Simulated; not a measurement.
Consider the ligand exchange at the Si–O bond: `[SiH3]O[Si]1(Cl)CO1` + NH₃ → `N[Si]1(Cl)CO1` + `O[SiH3]`.

Isolated molecules relaxed with PBE0-D4/def2-TZVP; ΔE leaves out vibrations. CBS: MP2 limit from def2 TZ/QZ plus the TZ coupled-cluster correction, frozen cores. This one scheme is used for every species. DFT in def2-TZVPP. B3LYP here is the variant with VWN-RPA as its local correlation; programs differ in this. Each species was taken in one conformer, which may not be the lowest.

`[SiH3]O[Si]1(Cl)CO1`:

Z-matrix (Å, degrees):
```
Si
O 1 1.648
H 1 1.482 2 108.3
H 1 1.481 2 108.0 3 -119.3
H 1 1.483 2 109.8 3 120.3
Si 2 1.601 1 150.2 3 -110.7
C 6 1.783 2 124.6 1 161.3
Cl 6 2.028 2 109.3 1 2.4
O 6 1.627 2 119.2 1 -136.0
H 7 1.088 6 122.3 2 5.6
H 7 1.087 6 122.9 2 -160.3
```

NH₃:

Cartesian coordinates in Å:
```
N 0.262 0.101 -0.021
H -0.419 0.842 0.087
H -0.002 -0.428 -0.842
H 0.159 -0.515 0.776
```

`N[Si]1(Cl)CO1`:

Z-matrix (Å, degrees):
```
Si
Cl 1 2.034
C 1 1.791 2 120.2
N 1 1.678 2 107.0 3 159.9
O 1 1.632 2 119.4 3 -61.1
H 3 1.088 1 123.2 2 158.0
H 3 1.088 1 122.7 2 -8.4
H 4 1.005 1 122.9 2 170.6
H 4 1.004 1 122.9 2 -10.7
```

`O[SiH3]`:

Cartesian coordinates in Å:
```
O -1.249 0.209 -0.200
Si 0.386 0.044 -0.073
H -1.796 -0.270 0.423
H 0.884 0.505 1.252
H 0.963 0.884 -1.147
H 0.811 -1.371 -0.254
```

Problem. Is it downhill or uphill in electronic energy at CCSD(T)/CBS, and by how much? (Estimate.)

Solution. The program gave: Uphill: ΔE = +0.54 eV.

Problem. What do these levels give: PBE-D4, PBE, PBE0, B3LYP, HF/def2-TZVPP, MP2/def2-TZVPP? (Best estimate.)

Solution. Computed: PBE-D4 0.47, PBE 0.44, PBE0 0.46, B3LYP 0.50, HF/def2-TZVPP 0.59, MP2/def2-TZVPP 0.53 eV.

Largest T1 diagnostic among the species: 0.012.

The D4 term adds +0.05 eV with B3LYP and +0.03 eV with PBE0; it sums over pairs of atoms, weighted by their polarisabilities, and B3LYP, whose exchange is more repulsive, gets the larger term. In def2-TZVPP, CCSD(T) changes the Hartree–Fock value by −0.04 eV (the triples alone add −0.00 eV) and MP2 changes it by −0.06 eV.

Wall-clock times of runs on species here (4 to 11 atoms): PBE-D4/def2-TZVPP single point (4 runs), 1.1 to 3.1 s each on 2 to 4 threads; PBE0-D4/def2-TZVPP single point (4 runs), 0.46 to 4.4 s each on 2 to 4 threads; PBE0-D4/def2-TZVP relaxation (4 runs), 2.4 s to 1.9 min each on 2 to 4 threads; PBE0-D4/def2-TZVP vibrational analysis (2 runs), 7.5 to 22 s each on 2 threads; CCSD(T)/def2-TZVPP single point (4 runs), 1.6 s to 5 min each on 2 to 4 threads. They ran on AMD EPYC 7R13 or Arm Neoverse V2 (where recorded). Some hosts were shared, so the times are rough. The program was a development build.
